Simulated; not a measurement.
CH6NO2V (`[CH3][V]([NH2])(=[O])[OH]`). The species carries charge 0 and has multiplicity 1.

```xyz
11

C     0.098    1.558   -0.052
V     0.346   -0.436    0.148
N    -1.317   -1.112    0.446
O     1.194   -0.599    1.445
O     1.117   -0.995   -1.340
H    -0.363    1.976    0.844
H    -0.536    1.743   -0.923
H     1.082    2.007   -0.205
H    -1.653   -1.459    1.331
H    -1.967   -1.315   -0.302
H     1.999   -1.368   -1.392
```

Question: What are the harmonic wavenumbers in cm⁻¹ at PBE0-D4/def2-TZVP (finite differences of forces, unscaled)? (An estimate is asked.)

Answer: the program gave: 164, 186, 192, 212, 237, 265, 409, 433, 484, 564, 598, 619, 624, 659, 746, 825, 1137, 1173, 1418, 1424, 1528, 3042, 3140, 3160, 3566, 3680, 3905.

Question: Is this a minimum?

Answer: Yes, all 27 modes are real.

Question: Give the ideal-gas thermochemistry at 298.15 K and 1 bar (rigid rotor, harmonic oscillator; point group C1, symmetry number 1).

Answer: Zero-point energy 205.7 kJ/mol; H(298) − E = 229.0 kJ/mol; entropy 352.9 J/(mol·K), of which translation 168.0, rotation 110.9, vibration 74.0; G(298) − E = 123.8 kJ/mol.

Question: And at 400, 500, 600, 800 and 1000 K?

Answer: 
```json
{"T (K)": "400", "H − E (kJ/mol)": "242.9", "S (J/mol/K)": "392.9", "G − E (kJ/mol)": "85.8"}
{"T (K)": "500", "H − E (kJ/mol)": "258.4", "S (J/mol/K)": "427.3", "G − E (kJ/mol)": "44.7"}
{"T (K)": "600", "H − E (kJ/mol)": "275.0", "S (J/mol/K)": "457.7", "G − E (kJ/mol)": "0.4"}
{"T (K)": "800", "H − E (kJ/mol)": "311.2", "S (J/mol/K)": "509.6", "G − E (kJ/mol)": "-96.5"}
{"T (K)": "1000", "H − E (kJ/mol)": "350.2", "S (J/mol/K)": "553.0", "G − E (kJ/mol)": "-202.8"}
```

Wall-clock times of runs on this molecule (11 atoms): PBE0-D4/def2-TZVP relaxation, 36 s; PBE0-D4/def2-TZVP vibrational analysis, 3.5 min. They ran on 4 threads of Arm Neoverse V1. The hosts were shared, and the program was a development build.
